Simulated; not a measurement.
A set of 12 reactions (group exchange), with CCSD(T)/CBS values in kJ/mol:

```json
{"reaction": "`[CH3][GeH2][O]C=S` + `C=C(O)Br` → `[CH3][GeH2][Br]` + `C=C(O)OC=S`", "ΔE": "-51.7"}
{"reaction": "`[BH2][SnH2][CH3]` + `C#CCCCl` → `[CH3][SnH2][CH2]Cl` + `BCC#C`", "ΔE": "-29.9"}
{"reaction": "`C#[C][GeH2][OH]` + `[NH2][GaH2]` → `C#[C][GeH2][GaH][NH2]` + H₂O", "ΔE": "-25.2"}
{"reaction": "`C=C[SiH2]N` + `N[SiH](F)F` → `N[SiH2][Si](N)(F)F` + `C=C`", "ΔE": "20.8"}
{"reaction": "`O[SiH2]C=S` + `[SiH3][GaH2]` → `O[SiH2][GaH][SiH3]` + `C=S`", "ΔE": "1.6"}
{"reaction": "`COB(C)F` + `BCl` → `CB(F)BCl` + CH₃OH", "ΔE": "170.3"}
{"reaction": "`[NH2][SbH2]` + `COC(O)S` → `[NH2][SbH][SH]` + `COCO`", "ΔE": "-112.7"}
{"reaction": "`C=C([SeH])CN` + `CC[SiH3]` → `CC[SiH2][SeH]` + `C=CCN`", "ΔE": "-91.7"}
{"reaction": "`[SiH3][AlH][S][SiH3]` + `NC(N)O` → `NC(N)(O)[SiH3]` + `[AlH2][S][SiH3]`", "ΔE": "42.1"}
{"reaction": "`CN[SiH2]OC` + `CCCC(C)CC` → `CC[C@@H](C)[C@H](C)CC` + `CO[SiH2]N`", "ΔE": "-40.8"}
{"reaction": "`C[Si](Cl)(Cl)C#N` + `C1[SiH2]S1` → `N#C[SiH]1CS1` + `C[SiH](Cl)Cl`", "ΔE": "0.1"}
{"reaction": "`[SiH3][AlH][S][SiH3]` + `CC1(Cl)C=C1` → `[SiH3]C1(Cl)C=C1` + `[CH3][AlH][S][SiH3]`", "ΔE": "-20.0"}
```

Program: an electronic-structure code. Geometries: PBE0-D4/def2-TZVP. ΔE: electronic, gas phase. CBS: MP2 limit from def2 TZ/QZ plus the TZ coupled-cluster correction, frozen cores. This one scheme is used for every species. DFT in def2-TZVPP. B3LYP here is the variant with VWN-RPA as its local correlation; programs differ in this. def2 core potentials past Kr. For Br, Ga, Ge, Sb, Se, Sn outer-core shells are correlated without core-valence functions, which leaves a few kJ/mol of doubt a bond. Scalar relativity is left out up to krypton. Each species was taken in one conformer, which may not be the lowest.

(1) Give the mean, mean absolute and largest difference (level minus CCSD(T)/CBS, kJ/mol) for: r2SCAN-D4, PBE0-D4, B3LYP-D4, ωB97X-V, r2SCAN, PBE0, HF/def2-TZVPP, MP2/def2-TZVPP, CCSD/def2-TZVPP, CCSD(T)/def2-TZVPP, HF/def2-QZVPP, SCS-MP2/def2-QZVPP, MP2/CBS(def2), CCSD/CBS(def2). (An estimate is asked.)

The largest T1 diagnostic in the set is 0.016, for `C=S` (customary mark 0.02).

CCSD(T)/CBS is a level of theory with its own doubt, and the functionals carry their triple-zeta basis error, so these figures describe this set and don't rank the functionals.

Answers

(1) Computed: 
| level | mean | mean absolute | largest |
| --- | --- | --- | --- |
| r2SCAN-D4 | 0.9 | 3.3 | -8.5 |
| PBE0-D4 | -0.1 | 5.9 | -11.9 |
| B3LYP-D4 | 0.2 | 3.0 | 8.5 |
| ωB97X-V | 1.9 | 4.2 | 12.6 |
| r2SCAN | 1.1 | 3.5 | -8.6 |
| PBE0 | 0.5 | 6.1 | -12.5 |
| HF/def2-TZVPP | 3.8 | 10.3 | 29.1 |
| MP2/def2-TZVPP | 2.7 | 5.4 | 9.3 |
| CCSD/def2-TZVPP | 3.1 | 3.5 | 8.5 |
| CCSD(T)/def2-TZVPP | 3.2 | 3.2 | 8.8 |
| HF/def2-QZVPP | 3.9 | 10.6 | 30.9 |
| SCS-MP2/def2-QZVPP | 2.3 | 4.7 | 12.3 |
| MP2/CBS(def2) | -0.5 | 4.8 | -9.5 |
| CCSD/CBS(def2) | -0.2 | 1.4 | -4.1 |

Wall times of runs on species here (3 to 26 atoms): PBE0-D4/def2-TZVPP single point (47 runs), 0.2 to 7 s each on 2 to 6 threads, plus one NVIDIA H100 GPU for 5 of the runs; r2SCAN-D4/def2-TZVPP single point (47 runs), 0.45 to 12 s each on 2 to 6 threads, plus one NVIDIA H100 GPU for 5 of the runs; wB97X-V/def2-TZVPP single point (47 runs), 0.5 to 18 s each on 2 to 6 threads, plus one NVIDIA H100 GPU for 5 of the runs; MP2/def2-QZVPP single point (38 runs), 2.9 to 51 s each on 2 to 6 threads, plus one NVIDIA H100 GPU for 6 of the runs; PBE0-D4/def2-TZVP relaxation (47 runs), 0.8 s to 5.4 min each on 2 to 6 threads, plus one NVIDIA H100 GPU for 7 of the runs; PBE0-D4/def2-TZVP vibrational analysis (29 runs), 0.8 s to 5.3 min each on 2 to 4 threads, plus one NVIDIA H100 GPU for one of the runs. They ran on various AMD EPYC, Arm Neoverse and Intel Xeon processors (where recorded). Some hosts and some GPUs were shared, and the program was a development build.
